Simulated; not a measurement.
Values are calculated unless marked as measured or tabulated.
Fm II, configuration [Rn] 5f12 7s1. Level of theory: scalar-relativistic Kohn-Sham, OLYP, spin-unpolarised, spherical densities, finite nucleus; Fermi nuclear charge, rms radius 5.89 fm (estimated from 0.836 A^(1/3) + 0.57 fm) (a radial shooting solver on a logarithmic mesh with Libxc functionals).

Radial electron density D(r) = 4 pi r^2 rho(r):

r (bohr)  D(r) (e/bohr)
0.002458          88.52
0.003385          113.5
0.004662          135.6
0.00642           148.0
0.008842          145.7
0.01218           133.5
0.01677           130.5
0.02291           155.3
0.03155           193.9
0.04344           195.5
0.05983           163.2
0.08239           175.6
0.1135            195.0
0.1563            140.9
0.2152            136.5
0.294             136.3
0.4048            68.96
0.5575            52.12
0.7678            41.77
1.057             23.38
1.456             12.53
2.005             4.689
2.761             1.222
3.772            0.3895
5.195            0.1106
7.154           0.01471
9.853         0.0004926

D(r) has 5 maxima, at r = 0.00718, 0.0373, 0.106, 0.255, 0.558 bohr, and minima at 0.0151, 0.0659, 0.183, 0.536 bohr, inside which lie 1.82, 10.69, 30.17, 64.16 electrons.

Cost: the run behind this took 0.24 s of wall time on one thread of Arm Neoverse N1. The host was shared, so the time is rough.
